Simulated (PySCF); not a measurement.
Isomers of C8H8Cl (doublet state), one GFN2-xTB conformer each. Single-point energies are computed at B3LYP/pcH-1 (PySCF, gas phase, no added dispersion term), electronic only. GFN2-xTB treats the open shell by occupation alone, and not every SCF solution was tested for stability.

| SMILES | GFN2-xTB relative energy (kcal/mol) |
| --- | --- |
| C/C=[C]\C1=CCC(Cl)=C1 | 13.8 |
| CC#C[C]1C=C(Cl)CC1 | 0.0 |
| Cl/C=C/C#CC1C[CH]C1 | 51.6 |
| C/[C]=C\C1=CCC(Cl)=C1 | 26.9 |
| Cl/[C]=C\C#CC1CCC1 | 52.6 |

Conformers: `[CH3:1]/[C:2]=[CH:3]\[C:4]1=[CH:5][CH2:6][C:7]([Cl:8])=[CH:9]1` (doublet state) with C2–C3–C4–C5 180°; `[Cl:1]/[C:2]=[CH:3]\[C:4]#[C:5][CH:6]1[CH2:7][CH2:8][CH2:9]1` (doublet state) with C5–C6–C7–C8 130°, C6–C7–C8–C9 -11°, C7–C8–C9–C6 11°, C5–C6–C9–C8 -130°.

What does B3LYP/pcH-1 give for the same structures?

```tsv
SMILES	B3LYP/pcH-1 E (Eh)	B3LYP/pcH-1 (kcal/mol)	GFN2-xTB (kcal/mol)	point group
CC#C[C]1C=C(Cl)CC1	-769.79652	0.0	0.0	near Cs
C/C=[C]\C1=CCC(Cl)=C1	-769.78190	9.2	13.8	C1
C/[C]=C\C1=CCC(Cl)=C1	-769.76525	19.6	26.9	Cs
Cl/C=C/C#CC1C[CH]C1	-769.71942	48.4	51.6	Cs
Cl/[C]=C\C#CC1CCC1	-769.70293	58.7	52.6	Cs
```

Both levels put the same isomer lowest; measured from each level's own lowest isomer, the values differ by up to 7.3 kcal/mol (C/[C]=C\C1=CCC(Cl)=C1: 26.9 against 19.6). As drawn, the highest has a four-membered ring, which the lowest lacks.

Cost: 5 timed runs behind this (inputs of 17 atoms) took 1.9 to 3.5 min of wall time each (median 2.1 min), on one thread of various Arm Neoverse processors. The hosts were shared with other jobs, which can slow a run.
